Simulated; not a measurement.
Reactions of ClGeH7Si2, SMILES `[SiH3][GeH2][SiH2]Cl`.

Isolated molecules relaxed with PBE0-D4/def2-TZVP; ΔE leaves out vibrations. CBS: MP2 limit from def2 TZ/QZ plus the TZ coupled-cluster correction, frozen cores. This one scheme is used for every species. Functionals use def2-TZVPP. For Br, Ge outer-core shells are correlated without core-valence functions, which leaves a few kJ/mol of doubt a bond. Scalar relativity is left out up to krypton. Each species was taken in one conformer, which may not be the lowest.

| reaction | B2PLYP (kJ/mol) |
| --- | --- |
| `[SiH3][GeH2][SiH2]Cl` + HCl → `[SiH3][GeH2][Cl]` + `[SiH3]Cl` | -56 |
| `[SiH3][GeH2][SiH2]Cl` + H₂ → `[SiH3][GeH3]` + `[SiH3]Cl` | -7 |
| `[SiH3][GeH2][SiH2]Cl` + H–F → `F[SiH2][GeH2][SiH3]` + HCl | -34 |
| `[SiH3][GeH2][SiH2]Cl` + CH₄ → `[CH3][GeH2][SiH2]Cl` + SiH₄ | 39 |
| `[SiH3][GeH2][SiH2]Cl` + NH₃ → `[NH2][GeH2][SiH2]Cl` + SiH₄ | 27 |
| `[SiH3][GeH2][SiH2]Cl` + `CN[SiH2]O` → `CN([SiH2]O)[SiH2]Cl` + `[SiH3][GeH3]` | -45 |
| `[SiH3][GeH2][SiH2]Cl` + `FBBr` → `FB([SiH3])Br` + `Cl[SiH2][GeH3]` | 42 |
| `[SiH3][GeH2][SiH2]Cl` → `[GeH2]` + `[SiH3][SiH2]Cl` | 197 |
| `[SiH3][GeH2][SiH2]Cl` + HCl → `Cl[SiH2][GeH2][Cl]` + SiH₄ | -54 |
| `[SiH3][GeH2][SiH2]Cl` → `Cl[SiH2][GeH3]` + `[SiH2]` | 253 |

Q: Give the CCSD(T)/CBS values in the same order. (An estimate is asked.)

A: Computed: -46, 4, -26, 42, 35, -46, 44, 210, -44, 261 kJ/mol.

Largest T1 diagnostic: 0.014, for `[SiH2]`.

Wall times of runs on species here (2 to 14 atoms): PBE0-D4/def2-TZVPP single point (22 runs), 0.05 to 6.5 s each on 2 to 4 threads, plus one NVIDIA H100 GPU for one of the runs; PBE0-D4/def2-TZVP relaxation (22 runs), 0.15 to 91 s each on 2 to 4 threads, plus one NVIDIA H100 GPU for one of the runs. They ran on various AMD EPYC, Arm Neoverse and Intel Xeon processors (where recorded). Some hosts and some GPUs were shared with other jobs. The program was a development build.
